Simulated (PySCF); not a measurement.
Molecule: `InChI=1S/C2H12GeN2Si/c1-5(2)6-4-3/h4H,6H2,1-3H3`.

Bonds (- single, = double, # triple, : aromatic): C1-N2, N2-C3, N2-Si4, Si4-N5, N5-Ge6. C1 carries H7, H8, H9; C3 carries H10, H11, H12; Si4 carries H13, H14; N5 carries H15; Ge6 carries H16, H17, H18.

Frames of a GFN2-xTB Langevin trajectory at 300 K; GIAO PBE0/pcSseg-1 shieldings in PySCF 2.14, gas phase, non-relativistic; equivalent atoms averaged within each frame.

Scale: TMS for ¹³C (σ = 186.93 ppm) and ²⁹Si (σ = 349.16 ppm) and ¹H (σ = 31.72 ppm); ¹⁵N (σ = 267.73 ppm) vs NH3; ⁷³Ge (σ = 1330.96 ppm) vs GeMe4 (reference shieldings calculated alike). The references are static minima.

Q: How do the shifts (ppm) fluctuate along the trajectory?

A: 
```tsv
time (fs)	C1/C3	N2	N5	Si4	Ge6	H13/H14	H16/H17/H18	H7/H8/H9/H10/H11/H12	H15
250	37.9	15.3	6.4	-30.8	-152	4.74	4.15	2.94	-0.35
425	41.6	19.2	4.5	-24.7	-157	4.74	4.74	3.43	-1.56
625	37.5	20.5	0.2	-19.4	-160	4.75	4.57	2.52	-0.16
800	45.8	9.6	0.8	-29.8	-152	4.96	4.56	3.74	-1.59
1000	33.9	22.6	16.1	-26.8	-148	5.38	4.71	2.13	1.42
mean of frames	39.3	17.4	5.6	-26.3	-154	4.91	4.54	2.95	-0.45
standard deviation	4.5	5.1	6.4	4.6	5	0.28	0.24	0.66	1.24
```

5 frames give an uncertainty of the mean of about the standard deviation over 2.2 at best, since frames this close in time may not be independent; classical motion lacks zero-point vibration, and the reference would need the same averaging.

Timing: 5 timed runs behind this (PBE0/pcSseg-1 NMR shielding; inputs of 18 atoms) took 28 to 30 s of wall time each (median 29 s), on one thread of Intel Xeon Platinum 8488C. The hosts were shared with other jobs.
